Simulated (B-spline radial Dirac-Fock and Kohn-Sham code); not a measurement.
# The Au-like isoelectronic sequence (79 electrons), Z = 89 to 103

Method: Dirac-Fock energy differences between relaxed states, corrected for Breit and QED terms. Computed with a radial B-spline solver. Binding energies in eV, tabulated ground configurations. Correlation energy is missing from these numbers.

| ion | configuration | 2s | 3s | 4p3/2 | 4d3/2 | outermost level | NIST ionisation energy |
| --- | --- | --- | --- | --- | --- | --- | --- |
| Ac¹⁰⁺ | [Xe] 4f14 5d10 6s1 | 19997.5 | 5153.3 | 1072.5 | 823.6 | 160.1 (6s) | 161.1 ± 2.4 |
| Th¹¹⁺ | [Xe] 4f14 5d10 6s1 | 20643.3 | 5355.6 | 1136.0 | 881.5 | 181.5 (6s) | 181 ± 2.5 |
| Pa¹²⁺ | [Xe] 4f14 5d10 6s1 | 21306.8 | 5564.0 | 1201.6 | 941.4 | 204.0 (6s) | 203 ± 3 |
| U¹³⁺ | [Xe] 4f14 5d10 6s1 | 21985.5 | 5778.0 | 1269.1 | 1003.3 | 227.5 (6s) | 227 ± 3 |
| Np¹⁴⁺ | [Xe] 4f14 5d10 6s1 | ? | ? | ? | ? | ? | ? |
| Pu¹⁵⁺ | [Xe] 4f14 5d10 6s1 | 23397.4 | 6225.0 | 1410.2 | 1133.0 | 277.6 (6s) | 278 ± 3 |
| Am¹⁶⁺ | [Xe] 4f14 5d10 6s1 | 24130.6 | 6458.0 | 1483.7 | 1200.7 | 304.2 (6s) | 305 ± 3 |
| Cm¹⁷⁺ | [Xe] 4f14 5d10 6s1 | 24883.8 | 6697.7 | 1559.2 | 1270.4 | 331.9 (6s) | 332 ± 3 |
| Bk¹⁸⁺ | [Xe] 4f14 5d10 6s1 | 25655.3 | 6943.8 | 1636.7 | 1342.0 | 360.6 (6s) | 361 ± 3 |
| Cf¹⁹⁺ | [Xe] 4f14 5d10 6s1 | 26446.4 | 7196.6 | 1716.1 | 1415.6 | 390.4 (6s) | 390 ± 4 |
| Es²⁰⁺ | [Xe] 4f14 5d10 6s1 | 27258.4 | 7456.4 | 1797.4 | 1491.1 | 421.2 (6s) | 421 ± 4 |
| Fm²¹⁺ | [Xe] 4f14 5d10 6s1 | 28091.0 | 7723.1 | 1880.7 | 1568.4 | 453.1 (6s) | 453 ± 4 |
| Md²²⁺ | [Xe] 4f14 5d10 6s1 | 28945.9 | 7997.3 | 1966.0 | 1647.8 | 486.0 (6s) | 486 ± 4 |
| No²³⁺ | [Xe] 4f14 5d10 6s1 | 29823.3 | 8278.9 | 2053.2 | 1729.0 | 520.1 (6s) | 520 ± 4 |
| Lr²⁴⁺ | [Xe] 4f14 5d10 5f1 | 30715.6 | 8559.2 | 2134.6 | 1804.4 | 548.3 (5f) | 560 ± 30 |

Problem. Fill in the row of Np¹⁴⁺.

Solution. 2s 22683.8, 3s 5998.7, 4p3/2 1338.7, 4d3/2 1067.2, outermost 252.0 (6s), NIST 252 ± 3 eV.

NIST's values are for the lowest levels; a dash marks a value that is missing or belongs to another shell. Their kind here: theoretical. Where a p, d or f shell is open in either ion the computed value averages over both j values and all terms, while the table refers to the lowest levels; that difference holds spin-orbit splitting (largest in heavy or highly charged ions), term energies where several electrons share open shells, and correlation, and it can reach 10 % or more.
